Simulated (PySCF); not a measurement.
**Removing the step error of a finite difference**

System: C₄H₁₀Mg (SMILES [CH3][Mg][CH](C)C), singlet, at the geometry of the source list. Level: PBE0/6-31G, polarisability (PySCF). Sums are taken with unrounded values, so a last digit can differ.

Second differences of the energy in a field along z gave a polarisability along z of 78.988 bohr³ at step 0.005 and 81.560 bohr³ at step 0.02 (atomic units).

Question: Extrapolate to zero step.

Answer: The leading error of a symmetric difference goes as h², so A(h) = A0 + c h². Then c = (81.560 - (78.988))/(0.02² - 0.005²) = 6860 (atomic units) and A0 = 78.988 - c × 0.005² = 78.816 bohr³. The analytic value from the same program and level is 78.831 bohr³: the smaller step missed it by 0.157, the extrapolation by -0.015.
